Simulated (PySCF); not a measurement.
# Tb(III) with different ligands

Computed with PySCF 2.14.0, PBE0, def2-SVP on the ligands, density fitting, scalar-relativistic core potentials, no spin-orbit coupling, vacuum. The metal has lcecp-1-SVP with ECP54. Each complex is relaxed within the symmetry of a template of the same shape. Distances are means of the shortest metal–ligand contacts, charges and spins Mulliken's; removal energies are rigid, with the ligand's formal charge and no counterpoise, so too large; for an anion taken off a cation in vacuum most of it is the attraction of opposite charges, and multiply charged cations can part far more cheaply with an electron moved from ligand to metal. lcecp potentials hold a fixed number of 4f electrons in the core, out of states, spins and gaps. Ligands: MeCN acetonitrile.

| complex | point group | M–first ligand (Å) | charge on M (e) | removal of one first-named ligand (eV) | strongest infrared band, degenerate modes summed (cm⁻¹) | unstable modes (below −25 cm⁻¹) |
| --- | --- | --- | --- | --- | --- | --- |
| [Tb(NH3)]3+ | C3v | 2.327 | 2.47 | 5.76 | 3286 | 0 |
| [Tb(H2O)]3+ | C2v | 2.185 | 2.55 | 5.17 | 3393 | 0 |
| [Tb(H2CO)]3+ | C2v | 2.079 | 2.45 | 6.42 | 1436 | 0 |
| [Tb(MeCN)]3+ | C3v | 2.137 | 2.34 | 7.60 | 2184 | 0 |
| [Tb(PH3)]3+ | C3v | 2.912 | 2.30 | 5.70 | 2424 | 0 |

Question: A further member has point group C∞v, M–first ligand (Å) 2.221, charge on M (e) 2.50, removal of one first-named ligand (eV) 5.77, strongest infrared band, degenerate modes summed (cm⁻¹) 2143, unstable modes (below −25 cm⁻¹) 0. Which complex is it?

Answer: [Tb(HCN)]3+. This is one of several that fit.

One start shape was tried for each, so a minimum needn't be the lowest isomer.

Time and hardware: 24 timed runs behind this (inputs of 4 to 7 atoms) took 0.1 to 41 s of wall time each (median 8.2 s), on 2 threads of various AMD EPYC, Arm Neoverse and Intel Xeon processors. The hosts were shared with other jobs.
